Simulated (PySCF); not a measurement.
Isomers of C7H10O4.

All values: PBE0/pcSseg-1 (PySCF) at GFN2-xTB geometries, gas phase, one conformer each.

(1) Rank by HOMO energy, lowest first.
A. `[CH3:1][CH:2]([CH3:3])[C@H:4]1[CH2:5][O:6][C:7](=[O:8])[C:9](=[O:10])[O:11]1` with C1–C2–C4–C5 -55°, C2–C4–C5–O6 -176°, C4–C5–O6–C7 -43°, C5–O6–C7–O8 177°, O6–C7–C9–O10 -150°
B. `[CH3:1][C@@H:2]([O:3][CH:4]=[O:5])[C:6](=[O:7])[O:8][CH:9]1[CH2:10][CH2:11]1` with C1–C2–O3–C4 -163°, C2–O3–C4–O5 2°, C1–C2–C6–O7 58°, C2–C6–O8–C9 -178°, C6–O8–C9–C10 140°
C. `[CH3:1][O:2][C:3](=[O:4])[C:5](=[O:6])[O:7][CH:8]1[CH2:9][CH2:10][CH2:11]1` with C1–O2–C3–O4 -1°, O2–C3–C5–O6 -2°, C3–C5–O7–C8 180°, C5–O7–C8–C9 128°, O7–C8–C9–C10 128°, C8–C9–C10–C11 -12°, C9–C10–C11–C8 12°, O7–C8–C11–C10 -128°
D. `[CH3:1]/[CH:2]=[CH:3]/[CH2:4][O:5][C:6](=[O:7])[O:8][C:9]([CH3:10])=[O:11]` with C2–C3–C4–O5 5°, C3–C4–O5–C6 82°, C4–O5–C6–O7 3°, O5–C6–O8–C9 155°, C6–O8–C9–C10 166°

(2) Rank by the highest Hirshfeld charge on any atom, highest value first.
A. `[CH3:1][C@@H:2]([O:3][CH:4]=[O:5])[C:6](=[O:7])[O:8][CH:9]1[CH2:10][CH2:11]1` with C1–C2–O3–C4 -163°, C2–O3–C4–O5 2°, C1–C2–C6–O7 58°, C2–C6–O8–C9 -178°, C6–O8–C9–C10 140°
B. `[CH3:1]/[CH:2]=[CH:3]/[CH2:4][O:5][C:6](=[O:7])[O:8][C:9]([CH3:10])=[O:11]` with C2–C3–C4–O5 5°, C3–C4–O5–C6 82°, C4–O5–C6–O7 3°, O5–C6–O8–C9 155°, C6–O8–C9–C10 166°
C. `[CH3:1][CH2:2][C@@H:3]1[O:4][C:5](=[O:6])[C:7](=[O:8])[O:9][C@H:10]1[CH3:11]` with C1–C2–C3–O4 -59°, C2–C3–O4–C5 -83°, C3–O4–C5–O6 -177°, O4–C5–C7–O8 152°, C5–C7–O9–C10 5°

## Answers

(1) A (-8.15 eV), B (-8.02 eV), C (-7.83 eV), D (-7.34 eV).

(2) B (+0.269 e), A (+0.211 e), C (+0.196 e).

All values together:

| SMILES | μ (D) | HOMO (eV) | LUMO (eV) | lowest IAO charge (e) | highest IAO charge (e) | lowest Hirshfeld charge (e) | highest Hirshfeld charge (e) |
| --- | --- | --- | --- | --- | --- | --- | --- |
| C=CCOC(=O)[C@@H](C)OC=O | 2.35 | -7.78 | -0.06 | -0.463 (O) | +0.514 (C) | -0.258 (O) | +0.200 (C) |
| CC(C)[C@H]1COC(=O)C(=O)O1 | 6.79 | -8.15 | -1.87 | -0.426 (C) | +0.456 (C) | -0.233 (O) | +0.195 (C) |
| CC[C@@H]1OC(=O)C(=O)O[C@H]1C | 6.45 | -8.10 | -1.81 | -0.439 (C) | +0.453 (C) | -0.233 (O) | +0.196 (C) |
| C[C@@H](OC=O)C(=O)OC1CC1 | 2.42 | -8.02 | 0.08 | -0.468 (O) | +0.516 (C) | -0.255 (O) | +0.211 (C) |
| COC(=O)C(=O)OC1CCC1 | 0.36 | -7.83 | -1.51 | -0.435 (O) | +0.472 (C) | -0.248 (O) | +0.198 (C) |
| C/C=C/COC(=O)OC(C)=O | 2.84 | -7.34 | -0.44 | -0.477 (C) | +0.667 (C) | -0.252 (O) | +0.269 (C) |
| CCOC(=O)C(=O)OC1CC1 | 0.73 | -7.81 | -1.50 | -0.439 (O) | +0.473 (C) | -0.248 (O) | +0.200 (C) |
| C=CCOC(=O)C(=O)OCC | 0.79 | -7.72 | -1.45 | -0.436 (O) | +0.473 (C) | -0.249 (O) | +0.197 (C) |

Conformers: `[CH2:1]=[CH:2][CH2:3][O:4][C:5](=[O:6])[C@@H:7]([CH3:8])[O:9][CH:10]=[O:11]` with C1–C2–C3–O4 135°, C2–C3–O4–C5 143°, C3–O4–C5–O6 -3°, O4–C5–C7–C8 101°, C5–C7–O9–C10 51°; `[CH3:1][CH:2]([CH3:3])[C@H:4]1[CH2:5][O:6][C:7](=[O:8])[C:9](=[O:10])[O:11]1` with C1–C2–C4–C5 -55°, C2–C4–C5–O6 -176°, C4–C5–O6–C7 -43°, C5–O6–C7–O8 177°, O6–C7–C9–O10 -150°; `[CH3:1][CH2:2][C@@H:3]1[O:4][C:5](=[O:6])[C:7](=[O:8])[O:9][C@H:10]1[CH3:11]` with C1–C2–C3–O4 -59°, C2–C3–O4–C5 -83°, C3–O4–C5–O6 -177°, O4–C5–C7–O8 152°, C5–C7–O9–C10 5°; `[CH3:1][C@@H:2]([O:3][CH:4]=[O:5])[C:6](=[O:7])[O:8][CH:9]1[CH2:10][CH2:11]1` with C1–C2–O3–C4 -163°, C2–O3–C4–O5 2°, C1–C2–C6–O7 58°, C2–C6–O8–C9 -178°, C6–O8–C9–C10 140°; `[CH3:1][O:2][C:3](=[O:4])[C:5](=[O:6])[O:7][CH:8]1[CH2:9][CH2:10][CH2:11]1` with C1–O2–C3–O4 -1°, O2–C3–C5–O6 -2°, C3–C5–O7–C8 180°, C5–O7–C8–C9 128°, O7–C8–C9–C10 128°, C8–C9–C10–C11 -12°, C9–C10–C11–C8 12°, O7–C8–C11–C10 -128°; `[CH3:1]/[CH:2]=[CH:3]/[CH2:4][O:5][C:6](=[O:7])[O:8][C:9]([CH3:10])=[O:11]` with C2–C3–C4–O5 5°, C3–C4–O5–C6 82°, C4–O5–C6–O7 3°, O5–C6–O8–C9 155°, C6–O8–C9–C10 166°; `[CH3:1][CH2:2][O:3][C:4](=[O:5])[C:6](=[O:7])[O:8][CH:9]1[CH2:10][CH2:11]1` with C1–C2–O3–C4 81°, C2–O3–C4–O5 0°, O3–C4–C6–O7 -13°, C4–C6–O8–C9 177°, C6–O8–C9–C10 -149°; `[CH2:1]=[CH:2][CH2:3][O:4][C:5](=[O:6])[C:7](=[O:8])[O:9][CH2:10][CH3:11]` with C1–C2–C3–O4 -126°, C2–C3–O4–C5 85°, C3–O4–C5–O6 1°, O4–C5–C7–O8 -14°, C5–C7–O9–C10 179°.

Cost: 8 timed runs behind this (PBE0/pcSseg-1 NMR shielding; inputs of 21 atoms) took 51 s to 3.2 min of wall time each (median 87 s), on one thread of various Arm Neoverse and Intel Xeon processors (where recorded). Some hosts were shared with other jobs, which can slow a run.
